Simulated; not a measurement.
Reaction (formal exchange of groups at a Ge–C bond): `C=N[C](=C)[GeH3]` + `[CH3][AlH2]` → `[CH3][AlH][GeH3]` + `C=CN=C`

Isolated molecules relaxed with PBE0-D4/def2-TZVP; ΔE leaves out vibrations. CCSD(T)/CBS is the MP2 limit (def2-TZVPP, def2-QZVPP) plus CCSD(T) − MP2 in def2-TZVPP, frozen cores. This one scheme is used for every species. DFT in def2-TZVPP. B3LYP here is the variant with VWN-RPA as its local correlation; programs differ in this. For Ge outer-core shells are correlated without core-valence functions, which leaves a few kJ/mol of doubt a bond. Scalar relativity is left out up to krypton. One conformer a species, not always the lowest.

`C=N[C](=C)[GeH3]`:

Cartesian coordinates in Å:
```
C -0.017 -1.975 -0.528
N 0.816 -1.041 -0.703
C 0.541 0.242 -0.212
C 1.459 1.188 -0.422
Ge -1.107 0.709 0.758
H 0.212 -2.966 -0.916
H -0.974 -1.855 -0.003
H 1.322 2.205 -0.074
H 2.373 0.946 -0.955
H -1.012 2.199 1.113
H -2.357 0.466 -0.107
H -1.256 -0.118 2.048
```

`[CH3][AlH2]`:

Z-matrix (Å, degrees):
```
C
Al 1 1.950
H 1 1.093 2 112.5
H 1 1.093 2 112.6 3 123.1
H 1 1.097 2 109.5 3 -118.4
H 2 1.590 1 120.6 3 29.8
H 2 1.590 1 120.6 3 -151.5
```

`[CH3][AlH][GeH3]`:

```xyz
10

C     0.419   -1.686   -0.867
Al    0.440   -0.453    0.645
Ge   -0.620    1.784    0.463
H     0.952   -1.251   -1.720
H     0.877   -2.651   -0.640
H    -0.605   -1.865   -1.209
H     1.138   -0.846    2.020
H    -1.729    1.986    1.518
H    -1.269    2.060   -0.909
H     0.397    2.922    0.700
```

`C=CN=C`:

```xyz
9

C    -0.595   -0.165   -1.625
C    -0.394    0.122   -0.344
N     0.740   -0.328    0.328
C     0.860   -0.015    1.548
H    -1.477    0.186   -2.145
H     0.129   -0.759   -2.172
H    -1.117    0.721    0.219
H     1.735   -0.351    2.101
H     0.118    0.588    2.089
```

(1) Is it downhill or uphill in electronic energy at CCSD(T)/CBS, and by how much? (Best estimate.)

(2) What do these levels give: PBE0-D4, ωB97X-V, B3LYP, HF/def2-QZVPP, HF/CBS(def2), MP2/CBS(def2)? (Estimate.)

Largest T1 diagnostic among the species: 0.013.

Results:

(1) The calculation gave: Downhill: ΔE = -0.50 eV.

(2) Computed: PBE0-D4 -0.61, ωB97X-V -0.51, B3LYP -0.63, HF/def2-QZVPP -0.58, HF/CBS(def2) -0.58, MP2/CBS(def2) -0.43 eV.

In def2-TZVPP, CCSD(T) changes the Hartree–Fock value by +0.09 eV (the triples alone add +0.03 eV) and MP2 changes it by +0.17 eV. The D4 term adds +0.08 eV with B3LYP and +0.04 eV with PBE0; it sums over pairs of atoms, weighted by their polarisabilities, and B3LYP, whose exchange is more repulsive, gets the larger term.

Wall times of runs on species here (7 to 12 atoms): PBE0-D4/def2-TZVPP single point (4 runs), 1.2 to 3.2 s each on 2 to 4 threads; wB97X-V/def2-TZVPP single point (4 runs), 3.4 to 8.5 s each on 2 to 4 threads; PBE0-D4/def2-TZVP relaxation (4 runs), 4.3 to 29 s each on 2 to 4 threads; CCSD(T)/def2-TZVPP single point (4 runs), 6 s to 3.3 min each on 2 to 4 threads; PBE0-D4/def2-TZVP vibrational analysis (3 runs), 36 s to 2 min each on 2 threads; CCSD(T)/def2-QZVPP single point, 6.2 min on 2 threads. They ran on Arm Neoverse V2 or Intel Xeon Platinum 8488C (where recorded). Some hosts were shared, so the times are rough. The program was a development build.
